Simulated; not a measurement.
Values are calculated unless marked as measured or tabulated.
Sg2+, configuration [Rn] 5f14 6d3 7p1 (not the ground configuration). Code: a radial shooting solver on a logarithmic mesh with Libxc functionals. Model: Dirac Kohn-Sham, PBE, spin-unpolarised, spherical densities, finite nucleus; open shells fill j = l - 1/2 first; Fermi nuclear charge, rms radius 5.97 fm (estimated from 0.836 A^(1/3) + 0.57 fm).

Normalised radial functions P(r) = r R(r) (large component), r in bohr:

r	6p1/2	6p3/2
0.0007664	0.0231	0.0014
0.001239	0.0338	0.0033
0.002018	0.0503	0.0077
0.003261	0.0754	0.0175
0.00527	0.1133	0.0379
0.008516	0.1648	0.0763
0.01387	0.2160	0.1366
0.02242	0.2107	0.1912
0.03623	0.0570	0.1534
0.05856	-0.2273	-0.0679
0.09539	-0.2368	-0.2639
0.1542	0.2928	0.0688
0.2491	0.2079	0.3368
0.4026	-0.5943	-0.3674
0.6559	0.2201	-0.1886
1.06	1.1066	0.8810
1.713	0.5686	0.7765
2.768	0.0801	0.1963
4.51	0.0020	0.0113
7.288	0.0000	0.0001
11.78	0.0000	0.0000

6p1/2: eigenvalue -78.466 eV, 4 radial nodes at r = 0.0402, 0.121, 0.279, 0.609 bohr, <r> = 1.18 bohr, 90 % of the charge inside 1.69 bohr. 6p3/2: eigenvalue -53.264 eV, 4 radial nodes at r = 0.0521, 0.145, 0.325, 0.710 bohr, <r> = 1.43 bohr, 90 % of the charge inside 2.06 bohr.

Time and hardware: the calculation behind this took 0.23 s of wall time on one thread (processor not recorded).
